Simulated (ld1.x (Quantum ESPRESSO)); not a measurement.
PBEsol TM dataset for At (Z = 85), fully relativistic all-electron reference.

```json
{
 "Element": "At (Z = 85)",
 "Generator": "ld1.x (Quantum ESPRESSO) 7.5",
 "Type": "norm-conserving Troullier–Martins (Kleinman–Bylander form)",
 "Functional": "PBEsol",
 "Relativity": "fully relativistic",
 "Frozen core": "[Xe] 4f14",
 "Valence charge": "17",
 "Reference configuration": "5d10 6s2 6p4 (charge +1)",
 "Partial waves": "6p (bound): rc 1.85 bohr; 5d (bound): rc 1.25 bohr; 6s (bound): rc 1.65 bohr",
 "Local potential": "the s channel",
 "Core correction": "none"
}
```

Open shells are filled in proportion to 2j + 1 (rel_dist='average').

All-electron outer shells of the reference configuration (PBEsol, scalar-relativistic, ld1.x):

| shell | level (eV) | outermost node (bohr) | outermost maximum (bohr) |
| --- | --- | --- | --- |
| 5p | -125.79 | 0.46 | 0.81 |
| 5d | -48.57 | 0.49 | 0.97 |
| 6s | -27.95 | 0.93 | 1.70 |
| 6p | -14.51 | 1.07 | 2.13 |

Results:

| Quantity | Value |
| --- | --- |
| Cutoffs needed | 90 Ry and 120 Ry (the cutoffs (Ry, on a coarse ladder) from which the occupation-weighted sum of valence levels, in a spherical-Bessel basis at the reference potential, stays within 10 and 1 mRy of its value at 400 Ry) |
| Ghost test | no extra level below or beside the all-electron valence levels (p1/2, p3/2, d3/2, d5/2, s, f tested) (spherical-Bessel basis up to 400 Ry, 20 bohr box) |
| Largest excitation error | -226 meV (all-electron minus pseudo) for 5d9 6s2 6p6, out of 7 test configurations |

Generation and tests took about 3.9 s on one core of a shared server CPU.
